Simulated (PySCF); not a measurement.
## A survey of 29Si NMR shifts

Non-relativistic Hamiltonian, one conformer, in vacuum, equivalent nuclei averaged. Geometry: GFN2-xTB; shielding tensors at PBE0/pcSseg-1 (GIAO); PySCF 2.14.0 with density-fitted response routines.

Shieldings were converted by a linear fit to measured shifts: 29Si (scatter 8.9 ppm rms, 25.8 ppm with the 6 outliers that the fit left out vs TMS, solution or neat liquid). A few per cent of atoms miss by over 2 rms, more outside the fitted compound classes.

Give the 29Si shifts of `C=NC[SiH2][SiH2]O`, `C#C[Si@@H]1NC[C@@H](C(C)C)N1`, `C=N[Si@@](C)(N)[SiH2]C#N`, `C=C/C(C)=N\[C@H]([SiH3])/C=N\C`, `CS[C@@](C)([SiH3])C(=S)CF`, `CO[Si@@H](C)[Si@](C)(O)[SiH2]N`, `CC[C@@H]1[SiH2]SCS[C@H]1F`.

Results:


```tsv
compound	environment	δ (ppm)
[CH2:1]=[N:2][CH2:3][SiH2:4][SiH2:5][OH:6]	Si5: silicon bonded to O, Si, 2 H	-37.0
[CH2:1]=[N:2][CH2:3][SiH2:4][SiH2:5][OH:6]	Si4: silicon bonded to C, Si, 2 H	-68.1
C#C[Si@@H]1NC[C@@H](C(C)C)N1	silicon bonded to C, 2 N, H, in a 5-membered ring	-39.9
[CH2:1]=[N:2][Si@@:3]([CH3:4])([NH2:5])[SiH2:6][C:7]#[N:8]	Si3: silicon bonded to C, 2 N, Si	-26.1
[CH2:1]=[N:2][Si@@:3]([CH3:4])([NH2:5])[SiH2:6][C:7]#[N:8]	Si6: silicon bonded to C, Si, 2 H	-108.5
C=C/C(C)=N\[C@H]([SiH3])/C=N\C	silicon bonded to C, 3 H	-71.0
CS[C@@](C)([SiH3])C(=S)CF	silicon bonded to C, 3 H	-41.9
[CH3:1][O:2][Si@@H:3]([CH3:4])[Si@:5]([CH3:6])([OH:7])[SiH2:8][NH2:9]	Si5: silicon bonded to C, O, 2 Si	2.2
[CH3:1][O:2][Si@@H:3]([CH3:4])[Si@:5]([CH3:6])([OH:7])[SiH2:8][NH2:9]	Si3: silicon bonded to C, O, Si, H	-3.0
[CH3:1][O:2][Si@@H:3]([CH3:4])[Si@:5]([CH3:6])([OH:7])[SiH2:8][NH2:9]	Si8: silicon bonded to N, Si, 2 H	-48.3
CC[C@@H]1[SiH2]SCS[C@H]1F	silicon bonded to C, S, 2 H, in a 6-membered ring	-36.5
```

Time and hardware: 7 timed runs behind this (PBE0/pcSseg-1 NMR shielding; inputs of 15 to 24 atoms) took 16 s to 2 min of wall time each (median 71 s), on one thread of various Arm Neoverse processors. The hosts were shared with other jobs.
